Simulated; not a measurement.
A set of 12 reactions (group exchange), with CCSD(T)/CBS values in kJ/mol:

```tsv
reaction	ΔE
`N[SiH2][Se][SiH3]` + `BC=C` → `B/C=C/[Se][SiH3]` + `N[SiH3]`	108.0
`[F][SnH3]` + `F[SiH](F)F` → `F[Si](F)(F)[SnH3]` + H–F	40.4
`C=C([SiH3])SC` + `O[SiH3]` → `O[SiH2][SiH3]` + `C=CSC`	8.9
`BSC#C` + `CC(F)Br` → `BC(F)Br` + `C#CSC`	59.9
`NBC(N)[SiH3]` + `[CH3][AlH2]` → `[CH3][AlH][BH]N` + `NC[SiH3]`	40.5
`[Cl][GeH]([Cl])[SeH]` + `C[O][GeH3]` → `C[O][GeH2][SeH]` + `[Cl][GeH2][Cl]`	-10.7
`[NH2][GaH][SiH3]` + `CC(N)S` → `NC(S)C[SiH3]` + `[NH2][GaH2]`	25.6
`B[O][AlH][NH2]` + `[CH3][GaH2]` → `[BH2][GaH][CH3]` + `[NH2][AlH][OH]`	153.6
`CB(F)C(N)F` + `CBS` → `CB(S)C(N)F` + `CBF`	-8.7
`CNBB(O)S` + CH₃NH₂ → `CB(O)S` + `CNBN`	-190.5
`O=CBBr` + `COC1CO1` → `COBBr` + `O=CC1CO1`	-192.9
`N#CC(F)F` + `F[SiH2][SiH2]Cl` → `N#C[SiH](Cl)[SiH2]F` + `FCF`	-82.1
```

Gas-phase electronic energies from the program, PBE0-D4/def2-TZVP geometries. CBS: MP2 limit from def2 TZ/QZ plus the TZ coupled-cluster correction, frozen cores. This one scheme is used for every species. Functionals use def2-TZVPP. B3LYP here is the variant with VWN-RPA as its local correlation; programs differ in this. def2 core potentials past Kr. For Br, Ga, Ge, Se, Sn outer-core shells are correlated without core-valence functions, which leaves a few kJ/mol of doubt a bond. Scalar relativity is left out up to krypton. One conformer a species, not always the lowest. Close contacts that the SMILES don't draw, and that count in the energies: Br···B 2.28 Å in `BC(F)Br`.

(1) Give the mean, mean absolute and largest difference (level minus CCSD(T)/CBS, kJ/mol) for: r2SCAN-D4, PBE0-D4, B3LYP-D4, ωB97X-V, ωB97M-V, PBE, r2SCAN, SCS-MP2/def2-TZVPP, CCSD/def2-TZVPP, CCSD(T)/def2-TZVPP, HF/def2-QZVPP, MP2/def2-QZVPP, HF/CBS(def2), MP2/CBS(def2). (Estimate.)

The largest T1 diagnostic in the set is 0.015, for `[NH2][GaH][SiH3]` (customary mark 0.02).

CCSD(T)/CBS is a level of theory with its own doubt, and the functionals carry their triple-zeta basis error, so these figures describe this set and don't rank the functionals.

Answers

(1) Computed: 
| level | mean | mean absolute | largest |
| --- | --- | --- | --- |
| r2SCAN-D4 | 0.3 | 4.4 | -8.6 |
| PBE0-D4 | -0.6 | 4.3 | -12.1 |
| B3LYP-D4 | -0.6 | 4.3 | -15.1 |
| ωB97X-V | 1.3 | 3.3 | 6.9 |
| ωB97M-V | 0.9 | 3.4 | 9.7 |
| PBE | -1.2 | 7.9 | -20.9 |
| r2SCAN | 0.3 | 4.9 | -10.0 |
| SCS-MP2/def2-TZVPP | 1.3 | 4.8 | 10.8 |
| CCSD/def2-TZVPP | 0.0 | 2.4 | -5.9 |
| CCSD(T)/def2-TZVPP | 0.2 | 1.7 | -6.8 |
| HF/def2-QZVPP | 1.2 | 11.7 | -39.6 |
| MP2/def2-QZVPP | 0.7 | 6.3 | 16.0 |
| HF/CBS(def2) | 1.2 | 11.8 | -39.6 |
| MP2/CBS(def2) | 0.5 | 5.8 | 15.5 |

Wall times of runs on species here (2 to 14 atoms): PBE0-D4/def2-TZVPP single point (48 runs), 0.15 to 8.5 s each on 2 to 4 threads, plus one NVIDIA H100 GPU for one of the runs; B97M-V/def2-TZVPP single point (39 runs), 0.45 to 25 s each on 2 to 4 threads; CCSD(T)/def2-QZVPP single point (9 runs), 0.75 s to 6.2 min each on 2 to 4 threads, plus one NVIDIA H100 GPU for 4 of the runs; PBE0-D4/def2-TZVP vibrational analysis (39 runs), 1.2 s to 4.5 min each on 2 to 4 threads. They ran on various AMD EPYC, Arm Neoverse and Intel Xeon processors (where recorded). Some hosts and some GPUs were shared with other jobs. The program was a development build.
